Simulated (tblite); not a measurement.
Compound: C3H8BBrO.
SMILES with atom numbers: `[BH2:1][O:2][CH2:3][CH2:4][CH2:5][Br:6]` (hydrogens: H7, H8 on B1; H9, H10 on C3; H11, H12 on C4; H13, H14 on C5)

Computed with GFN2-xTB (tblite), gas phase: L-BFGS steps from a force-field or distance-geometry start until the largest atomic force falls under 0.01 eV/Å.

Step 14: E = -542.1760 eV
```
atom  x, y, z in Å  |  force x, y, z in eV/Å
B1      2.3122   -0.8568   -0.4779   -0.130   0.054  -0.191
O2      1.0241   -0.6032   -0.2848   -0.042  -0.226   0.011
C3      0.5184    0.5919    0.2586    0.000   0.200  -0.061
C4     -0.9232    0.4904    0.7562   -0.130  -0.051   0.072
C5     -1.8240   -0.2962   -0.1696   -0.073  -0.203  -0.041
Br6    -1.9924    0.4550   -1.9524    0.047   0.191  -0.057
H7      3.1588   -0.1256   -0.1249    0.101   0.148   0.136
H8      2.5833   -1.8182   -1.0937   -0.173  -0.067   0.159
H9      1.1492    0.9647    1.0651    0.194  -0.008   0.187
H10     0.5291    1.3463   -0.5287    0.073   0.139  -0.286
H11    -0.9893   -0.0052    1.7245    0.190  -0.124   0.129
H12    -1.2893    1.5090    0.8958   -0.063   0.044  -0.059
H13    -1.4211   -1.2950   -0.3180    0.015  -0.096  -0.001
H14    -2.8366   -0.3575    0.2274   -0.008   0.001   0.003
```

Step 15: E = -542.1878 eV
```
atom  x, y, z in Å  |  force x, y, z in eV/Å
B1      2.3092   -0.8499   -0.4877   -0.029   0.040  -0.044
O2      1.0186   -0.6039   -0.2925    0.048  -0.022   0.025
C3      0.5164    0.5970    0.2531    0.019   0.145  -0.004
C4     -0.9263    0.4899    0.7531   -0.055  -0.058   0.061
C5     -1.8267   -0.3003   -0.1739   -0.015  -0.136   0.091
Br6    -1.9926    0.4599   -1.9479    0.029   0.182  -0.101
H7      3.1704   -0.1242   -0.1270   -0.103   0.059   0.042
H8      2.5819   -1.8306   -1.0724   -0.173  -0.028   0.112
H9      1.1484    0.9575    1.0685    0.136  -0.026   0.094
H10     0.5313    1.3620   -0.5264    0.080   0.054  -0.249
H11    -0.9793   -0.0118    1.7208    0.151  -0.077   0.081
H12    -1.2958    1.5084    0.8946   -0.054  -0.017  -0.047
H13    -1.4202   -1.2987   -0.3178   -0.015  -0.080  -0.020
H14    -2.8358   -0.3557    0.2331   -0.021  -0.036  -0.040
```

Step 16: E = -542.1949 eV
```
atom  x, y, z in Å  |  force x, y, z in eV/Å
B1      2.3041   -0.8450   -0.4921    0.033   0.137   0.122
O2      1.0133   -0.6118   -0.2858    0.047   0.148  -0.007
C3      0.5151    0.5991    0.2494    0.004   0.048   0.069
C4     -0.9287    0.4890    0.7531    0.038  -0.045   0.046
C5     -1.8270   -0.3053   -0.1745    0.039  -0.047   0.125
Br6    -1.9833    0.4704   -1.9451    0.013   0.132  -0.071
H7      3.1713   -0.1217   -0.1229   -0.210   0.016  -0.025
H8      2.5718   -1.8236   -1.0668   -0.101  -0.177   0.007
H9      1.1509    0.9536    1.0672    0.080  -0.002   0.025
H10     0.5331    1.3597   -0.5355    0.079   0.014  -0.194
H11    -0.9686   -0.0152    1.7220    0.106  -0.027   0.032
H12    -1.3008    1.5082    0.8900   -0.048  -0.065  -0.017
H13    -1.4169   -1.3026   -0.3163   -0.040  -0.068  -0.043
H14    -2.8349   -0.3553    0.2348   -0.039  -0.064  -0.069
```

Step 17: E = -542.1999 eV
```
atom  x, y, z in Å  |  force x, y, z in eV/Å
B1      2.3038   -0.8397   -0.4963    0.063  -0.057   0.097
O2      1.0127   -0.6081   -0.2915    0.032   0.274   0.042
C3      0.5154    0.6063    0.2487    0.047   0.025  -0.011
C4     -0.9302    0.4868    0.7542    0.113  -0.008   0.001
C5     -1.8284   -0.3103   -0.1735    0.071   0.045   0.082
Br6    -1.9860    0.4764   -1.9474    0.022   0.075   0.023
H7      3.1724   -0.1186   -0.1236   -0.226   0.003  -0.058
H8      2.5682   -1.8379   -1.0544   -0.121   0.003   0.065
H9      1.1553    0.9509    1.0733   -0.015  -0.010  -0.104
H10     0.5372    1.3711   -0.5416    0.058  -0.120  -0.001
H11    -0.9610   -0.0205    1.7233    0.085   0.012  -0.017
H12    -1.3048    1.5069    0.8896   -0.050  -0.119   0.004
H13    -1.4186   -1.3072   -0.3182   -0.046  -0.048  -0.050
H14    -2.8366   -0.3565    0.2350   -0.035  -0.077  -0.073
```

**Question.** Estimate the geometry and energy of step 18. (The exact step hangs on the optimiser's Hessian estimate; all steps are aligned on step 17, rigid shifts and turns removed.)

**Answer.** E = -542.2050 eV, largest force 0.215 eV/Å
```
atom  x, y, z in Å  |  force x, y, z in eV/Å
B1      2.3019   -0.8391   -0.4930    0.001  -0.019   0.104
O2      1.0116   -0.6075   -0.2862    0.020   0.214   0.000
C3      0.5156    0.6083    0.2473    0.043   0.011   0.001
C4     -0.9291    0.4855    0.7556    0.116  -0.001  -0.014
C5     -1.8268   -0.3127   -0.1709    0.063   0.063   0.014
Br6    -1.9789    0.4853   -1.9470    0.017   0.025   0.090
H7      3.1656   -0.1162   -0.1224   -0.162   0.031  -0.042
H8      2.5594   -1.8329   -1.0538   -0.075  -0.079   0.032
H9      1.1577    0.9495    1.0717   -0.031   0.040  -0.117
H10     0.5391    1.3660   -0.5510    0.043  -0.109   0.060
H11    -0.9536   -0.0221    1.7252    0.069   0.031  -0.028
H12    -1.3083    1.5041    0.8864   -0.041  -0.110   0.036
H13    -1.4177   -1.3099   -0.3182   -0.050  -0.028  -0.058
H14    -2.8372   -0.3585    0.2338   -0.011  -0.070  -0.080
```

The energy changes by -0.0051 eV. The first-order estimate −F·Δx gives -0.0067 eV and the mean of the old and new forces, exact on a quadratic surface, -0.0051 eV. The step makes an angle of 58° with the force vector and moves no atom by more than 0.011 Å.

The cost below is that of the whole relaxation. Time: 0.96 s of wall time. Hardware: one thread, Arm Neoverse N1 (aarch64), no GPU (shared host).
